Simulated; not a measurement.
Ionisation of the seaborgium ion Sg5+, [Rn] 5f14 6d1, to [Rn] 5f14 as the strength of local exchange is varied. All-electron calculation, scalar-relativistic Kohn-Sham, Slater X-alpha exchange (alpha = 2/3 is LDA exchange), no correlation, spin-polarised, spherical densities, point nucleus; open shells are filled with parallel spins first (spin-orbit coupling, left out, can overturn this in heavy ions). Program: a radial shooting solver on a logarithmic mesh with Libxc functionals.

| alpha | E(Sg5+) (hartree) | exchange (hartree) | IE (eV) | -e of the level emptied (eV) | <r> of it (bohr) |
|---|---|---|---|---|---|
| 0.558 | -40402.5062 | -486.7461 | 55.307 | 49.433 (6d) | 1.853 |
| 0.667 | -40498.7971 | -583.2469 | 57.322 | 51.430 (6d) | 1.817 |
| 0.776 | -40595.3231 | -680.2106 | 59.382 | 53.475 (6d) | 1.783 |
| 0.779 | -40597.9831 | -682.8859 | 59.439 | 53.532 (6d) | 1.782 |
| 0.85 | -40660.9884 | -746.3028 | 60.805 | 54.890 (6d) | 1.761 |
| 0.91 | -40714.3100 | -800.0476 | 61.974 | 56.054 (6d) | 1.743 |
| 0.947 | -40747.2272 | -833.2600 | 62.702 | 56.779 (6d) | 1.733 |
| 0.984 | -40780.1714 | -866.5257 | 63.434 | 57.509 (6d) | 1.722 |

NIST Atomic Spectra Database: 59.3 +/- 0.5 eV (semi-empirical). The Delta-SCF value meets it near alpha = 0.77. Open shells are spherical and high-spin; term and fine-structure splittings are not resolved. Spin-orbit splitting is averaged out at the scalar-relativistic level.

Timing: 16 timed runs behind this needed 0.32 to 0.39 s of wall time each (median 0.34 s), on one thread (processor not recorded).
